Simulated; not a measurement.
Species: Zr+. Configuration: [Kr] 4d2 5s1 (the NIST ground configuration). Method: scalar-relativistic Kohn-Sham, PBEsol, spin-polarised, spherical densities, finite nucleus; open shells are filled with parallel spins first (spin-orbit coupling, left out, can overturn this in heavy ions); Fermi nuclear charge, rms radius 4.2694 fm; computed with a radial shooting solver on a logarithmic mesh with Libxc functionals.

Normalised radial functions P(r) = r R(r), r in bohr:

r           5s up  4d down
0.002231   0.0215   0.0000
0.002577   0.0243   0.0000
0.002976   0.0274   0.0000
0.003437   0.0308   0.0000
0.003969   0.0346   0.0000
0.004584   0.0387   0.0000
0.005294   0.0430   0.0001
0.006114   0.0476   0.0001
0.007061   0.0524   0.0001
0.008154   0.0572   0.0002
0.009417   0.0619   0.0003
0.01088    0.0664   0.0004
0.01246    0.0700   0.0006
0.01439    0.0730   0.0009
0.01662    0.0747   0.0014
0.01919    0.0745   0.0020
0.02217    0.0720   0.0030
0.0256     0.0665   0.0044
0.02956    0.0575   0.0064
0.03414    0.0444   0.0092
0.03943    0.0271   0.0132
0.04554    0.0055   0.0188
0.05259   -0.0196   0.0265
0.06074   -0.0470   0.0369
0.07014   -0.0747   0.0507
0.08101   -0.0994   0.0685
0.09355   -0.1177   0.0911
0.108     -0.1251   0.1186
0.1248    -0.1179   0.1511
0.1441    -0.0934   0.1875
0.1664    -0.0511   0.2262
0.1922     0.0059   0.2639
0.222      0.0704   0.2962
0.2563     0.1319   0.3178
0.2961     0.1771   0.3224
0.3419     0.1932   0.3044
0.3949     0.1711   0.2592
0.456      0.1087   0.1848
0.5267     0.0127   0.0823
0.6082    -0.1010  -0.0437
0.7024    -0.2096  -0.1850
0.8112    -0.2882  -0.3309
0.9369    -0.3152  -0.4687
1.082     -0.2771  -0.5855
1.24      -0.1806  -0.6660
1.432     -0.0267  -0.7128
1.653      0.1566  -0.7179
1.909      0.3398  -0.6849
2.205      0.4939  -0.6220
2.547      0.5963  -0.5399
2.941      0.6338  -0.4467
3.397      0.6041  -0.3486
3.923      0.5183  -0.2533
4.53       0.4002  -0.1703
5.232      0.2780  -0.1058
6.042      0.1730  -0.0605
6.978      0.0950  -0.0315
8.059      0.0452  -0.0148
9.307      0.0182  -0.0061
10.75      0.0061  -0.0022

5s up: eigenvalue -10.595 eV, 4 radial nodes at r = 0.0471, 0.190, 0.536, 1.46 bohr, <r> = 3.34 bohr, 90 % of the charge inside 4.85 bohr. 4d down (empty): eigenvalue -8.837 eV, 1 radial node at r = 0.580 bohr, <r> = 2.09 bohr, 90 % of the charge inside 3.36 bohr.

Timing: the calculation behind this took 0.25 s of wall time on one thread (processor not recorded).
